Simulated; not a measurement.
Species: C₃H₅O₂ (charge -1, singlet). It need not be the lowest isomer of its formula. Whether it binds its extra electron was not tested at this geometry. 
Structure (B3LYP-D3(BJ)/def2-TZVP minimum search):
```
C
H 1 1.0936
H 1 1.0973 2 106.12
C 1 1.5250 2 111.35 3 119.35
H 4 1.0904 1 109.67 2 175.12
H 4 1.0937 5 106.74 1 120.14
H 4 1.0975 5 109.23 6 116.43
C 1 1.5662 2 108.05 3 -113.84
O 8 1.2517 1 114.93 2 34.12
O 8 1.2529 9 128.92 1 -178.33
```
Charge -1, spin multiplicity 1.

Basis-set convergence of Hartree-Fock and MP2 correlation energies (hartree) with the program. Valence correlation only, unless marked. No spin-orbit coupling. No relativistic terms.

```json
[
 {"basis": "aug-cc-pVDZ", "functions": "160", "E(HF)": "-266.31433", "E(corr, MP2)": "-0.83778"},
 {"basis": "aug-cc-pVTZ", "functions": "345", "E(HF)": "___", "E(corr, MP2)": "___"}
]
```

Question: Some entries are withheld; supply them.

Answer: 
- aug-cc-pVTZ, E(HF): -266.37734
- aug-cc-pVTZ, E(corr, MP2): -1.00903
